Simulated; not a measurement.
The numbers below are computed, except where a source is named.
Species: Lr+. Configuration: [Rn] 5f14 7s2.

Code: a radial shooting solver on a logarithmic mesh with Libxc functionals. Model: scalar-relativistic Kohn-Sham, B86b exchange with PBE correlation, spin-polarised, spherical densities, finite nucleus; Fermi nuclear charge, rms radius 5.95 fm (estimated from 0.836 A^(1/3) + 0.57 fm).

Energy parts (eV):
| part | energy |
|---|---|
| total | -1020262.97 |
| kinetic | 1268265.47 |
| electron-nucleus | -2645124.97 |
| Hartree | 372485.24 |
| exchange-correlation | -15888.71 |

Orbitals (lengths in bohr, moments of r in powers of bohr; r(max) is where P^2 peaks):
orbital  occ.  eigenvalue (eV)    r(max)      <r>       <r^4>   <1/r>
1s          2        -153766.7  0.006492  0.01142   1.044e-07   153.0
2s          2        -30093.72   0.04015  0.04790  0.00001344   36.15
2p          6        -23838.98   0.03566  0.04633  0.00001403   27.99
3s          2        -7867.696    0.1147   0.1241   0.0004732   13.14
3p          6        -6174.115    0.1206   0.1312   0.0006257   10.90
3d         10        -4955.632   0.09921   0.1201   0.0004930   9.952
4s          2        -2136.252    0.2543   0.2658    0.009057   5.761
4p          6        -1585.836    0.2777   0.2917     0.01349   4.889
4d         10        -1121.345    0.2801   0.3012     0.01649   4.402
4f         14        -660.8390    0.2385   0.2897     0.01619   4.060
5s          2        -505.5073    0.5143   0.5354      0.1430   2.684
5p          6        -327.4532    0.5788   0.6104      0.2480   2.259
5d         10        -166.1245    0.6429   0.7019      0.4689   1.903
6s          2         -78.6646     1.071    1.173       3.408   1.137
6p          6         -37.7879     1.315    1.502       9.882  0.8608
5f         14         -19.7908    0.7623   0.9891       3.039   1.347
7s          2         -11.4744     2.773    3.178       192.8  0.3926
6d          0          -8.0732     2.000    2.657       130.1  0.4822
7p          0          -5.9653     3.881    4.478       770.9  0.2756

The highest occupied level is 7s at -11.474 eV. Summed over all electrons, <r^2> = 69.95 bohr^2, which gives a Langevin (diamagnetic) susceptibility term of -55.4 x 10^-6 cm^3/mol. For comparison, the ionisation energy in NIST's Atomic Spectra Database is 14.54 eV (theoretical). In exact Kohn-Sham theory the highest level is minus the ionisation energy, but local and semilocal functionals leave it too shallow, through self-interaction and a potential that decays too fast; potentials with the right tail come closer.

Beside tabulated values, note that scalar-relativistic runs lack spin-orbit coupling.

Timing: the run behind this took 0.54 s of wall time on one thread (processor not recorded).
